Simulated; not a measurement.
Geometry (Å), basis cc-pV(Q+d)Z:
```xyz
2

Al     0.00000     0.00000    -0.12228
H      0.00000     0.00000     1.58963
```

Output of a run of the program:

```
WARN dft: RAYON_NUM_THREADS=1 ignored (pool sized by the plan → 1); use --threads N
Functional definition: HF
integrals: 0.01 GiB planned
146 factors; integrals over basis functions are off by at most 7.4e0 eV
213 factors; integrals over basis functions are off by at most 5.2e-1 eV
mean field: 0.11 GiB planned
mean field evaluation 1: about -6596.8218 eV, gradient 5.7e0 eV
mean field evaluation 2: about -6597.3742 eV, gradient 2.1e0 eV
mean field evaluation 4: about -6597.4971 eV, gradient 3.7e-1 eV
mean field evaluation 8: about -6597.5127 eV, gradient 3.6e-1 eV
mean field evaluation 16: about -6597.5025 eV, gradient 4.4e-5 eV
mean field evaluation 32: about -6597.5025 eV, gradient 1.9e-6 eV
mean field -6597.51496832 eV, -242.4542031294 hartree, gradient 5.2e-6 eV, S^2 0.940614; 6 other end points of the search recorded, 0 dependent functions left out
5 core orbitals not correlated
reference -6597.51496832 eV, -242.4542031294 hartree; 3, 2 occupied and 86, 87 virtual orbitals, 213 factors
second order -1.94249609 eV of doubles, -0.00000000 eV of singles
Total energy: -6599.45746441 eV, -242.5255885441 hartree
```

Q: Write an input that produces this run.

A: This is not unique; one that fits is 
```yaml
crystal:
  periodic: [false, false, false]
  atoms:
    - {symbol: Al, position_ang: [-0.00000000, -0.00000000, -0.12227900]}
    - {symbol: H, position_ang: [0.00000000, 0.00000000, 1.58962694]}
basis:
  gaussian:
    orbitals: cc-pV_Q+d_Z.json
    fitting: {mean_field: def2-universal-jkfit, correlation: cc-pVQZ-RIFIT.json}
total_charge: -1
magnetization: {spin_polarized: true, initial_magnetization: 1}
correlation: {method: mp2, electrons: outside_noble_gas}
``` A basis named .json is the Basis Set Exchange file of that set.

The determinant is spin-contaminated: <S^2> is 0.94 against 0.75 for a pure state.

Keys are those of the program.
